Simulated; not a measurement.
Neutral fermium, configuration [Hg] 5f12 6p5.5 7s2 6d0.5 (fractional occupations, a model configuration).

Calculated with a radial shooting solver on a logarithmic mesh with Libxc functionals: scalar-relativistic Kohn-Sham, BLYP, spin-unpolarised, spherical densities, point nucleus.

Energy parts (eV):
part                       energy
total                  -945176.97
kinetic                1161732.66
electron-nucleus      -2439108.20
Hartree                 347224.62
exchange-correlation    -15026.05

Orbitals (lengths in bohr, moments of r in powers of bohr):
| orbital | occ. | eigenvalue (eV) | <r> | <1/r> |
|---|---|---|---|---|
| 1s | 2 | -143007.0 | 0.01196 | 145.0 |
| 2s | 2 | -27632.96 | 0.05020 | 34.17 |
| 2p | 6 | -22147.92 | 0.04811 | 26.91 |
| 3s | 2 | -7156.620 | 0.1299 | 12.46 |
| 3p | 6 | -5664.989 | 0.1364 | 10.45 |
| 3d | 10 | -4548.011 | 0.1247 | 9.593 |
| 4s | 2 | -1908.458 | 0.2790 | 5.454 |
| 4p | 6 | -1423.797 | 0.3048 | 4.666 |
| 4d | 10 | -998.2973 | 0.3149 | 4.208 |
| 4f | 14 | -567.9084 | 0.3047 | 3.869 |
| 5s | 2 | -438.9416 | 0.5659 | 2.524 |
| 5p | 6 | -283.6679 | 0.6432 | 2.136 |
| 5d | 10 | -138.0466 | 0.7433 | 1.794 |
| 5f | 12 | -6.4708 | 1.113 | 1.214 |
| 6s | 2 | -61.6401 | 1.248 | 1.065 |
| 6p | 5.5 | -26.2375 | 1.601 | 0.8074 |
| 6d | 0.5 | -0.9975 | 3.655 | 0.3741 |
| 7s | 2 | -4.4586 | 3.713 | 0.3369 |

The highest occupied level is 6d at -0.998 eV. Summed over all electrons, <r^2> = 91.72 bohr^2, which gives a Langevin (diamagnetic) susceptibility term of -72.6 x 10^-6 cm^3/mol.

Run on one thread of a shared host, so times are rough (Intel(R) Xeon(R) Platinum 8488C): 0.24 s of CPU time, 0.26 s wall, 16 iterations on 2728 mesh points.
